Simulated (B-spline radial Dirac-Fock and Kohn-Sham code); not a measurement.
## Scattering functions of No⁹¹⁺

System: No⁹¹⁺, [Ne] 3s1.

Input file task.json (cfg lists n, l and occupation; rrms is the nuclear radius in fm):

```json
{"items": [{
  "Z": 102,
  "q": 91,
  "cfg": [[1, 0, 2], [2, 0, 2], [2, 1, 6], [3, 0, 1]],
  "A": 259,
  "rrms": 5.8989,
  "do": ["scatter"],
  "s": [0.0, 0.08, 0.1, 0.12, 0.15, 0.19, 0.23, 0.29, 0.36, 0.45, 0.56, 0.69, 0.86, 1.07, 1.33, 1.66, 2.06, 2.56, 3.19, 3.97, 4.94, 6.15, 7.65],
  "pz": [0, 0.1, 0.2, 0.3, 0.4, 0.5, 0.6, 0.8, 1.0, 1.2, 1.4, 1.6, 1.8, 2.0, 2.5, 3.0, 4.0, 5.0, 7.0, 10.0, 15.0, 20.0, 30.0, 40.0, 60.0, 100.0],
  "hv_scatter": [2000, 5000, 17479.3, 20000, 30000, 50000, 200000, 500000]
}]}
```

Run with: `python xray_run.py task.json out`

These are calculated numbers from an atomic code on a B-spline grid; the model is Dirac-Fock orbitals of the configuration average with a finite nucleus. f₀ is the Fourier transform of the spherical electron density, S the Waller-Hartree incoherent function, and s = sin θ/λ. The electron scattering factor follows from the Mott-Bethe formula f_e = 0.023934 Å⁻¹·(Z − f₀)/s².

```csv
s (Å⁻¹),f₀,S,f_e (Å)
0,11.000,0.000,–
0.08,10.998,0.003,340.318
0.1,10.997,0.004,217.806
0.12,10.996,0.006,151.256
0.15,10.994,0.009,96.806
0.19,10.990,0.015,60.339
0.23,10.986,0.022,41.178
0.29,10.977,0.034,25.904
0.36,10.965,0.053,16.812
0.45,10.945,0.082,10.762
0.56,10.916,0.126,6.952
0.69,10.873,0.189,4.581
0.86,10.804,0.289,2.951
1.07,10.700,0.435,1.909
1.33,10.544,0.647,1.237
1.66,10.308,0.951,0.796
2.06,9.975,1.351,0.519
2.56,9.505,1.868,0.338
3.19,8.865,2.508,0.219
3.97,8.052,3.270,0.143
4.94,7.078,4.175,0.093
6.15,5.973,5.227,0.061
7.65,4.795,6.356,0.040
```

f₀ starts at the number of electrons, 11, and has fallen to half at s ≈ 6.75 Å⁻¹. The sum of ⟨r²⟩ over the electrons is 0.03676 bohr². For an ion f_e diverges as s goes to zero, because of the net charge.
